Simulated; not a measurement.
Reactions of C3H4F2 (`CC(F)=CF`).

Program: an electronic-structure code. Geometries: PBE0-D4/def2-TZVP. ΔE: electronic, gas phase. CCSD(T)/CBS is the MP2 limit (def2-TZVPP, def2-QZVPP) plus CCSD(T) − MP2 in def2-TZVPP, frozen cores. This one scheme is used for every species. Double bonds are as drawn, so ΔE can hold a change between cis and trans. Functionals use def2-TZVPP. Triplets are unrestricted, without spin–orbit coupling. For Ge outer-core shells are correlated without core-valence functions, which leaves a few kJ/mol of doubt a bond. Scalar relativity is left out up to krypton. Each species was taken in one conformer, which may not be the lowest.

```csv
reaction,B2PLYP (kcal/mol),CCSD(T)/CBS(def2) (kcal/mol)
`C/C(F)=C\F` + CH₃OH → `CO/C(C)=C\F` + H–F,-4.5,-6.7
`C/C(F)=C\F` → `F/C=C/F` + `[CH2]` (triplet),108.7,110.8
`C/C(F)=C\F` + H₂O → `C/C(F)=C\O` + H–F,-1.5,-2.3
`C/C(F)=C\F` + `[SiH3][GeH2][SH]` → `C[S][GeH2][SiH3]` + `F/C=C/F`,9.9,9.2
`C/C(F)=C\F` → `F/C=C\CF`,1.3,1.1
```

Largest T1 diagnostic: 0.012, for `F/C=C/F`.

Wall-clock times of runs on species here: CCSD(T)/def2-TZVPP single point (11 runs), 0.25 s to 4 min each. They ran on 2 to 4 threads of various AMD EPYC, Arm Neoverse and Intel Xeon processors (where recorded). Some shared hosts; development build.
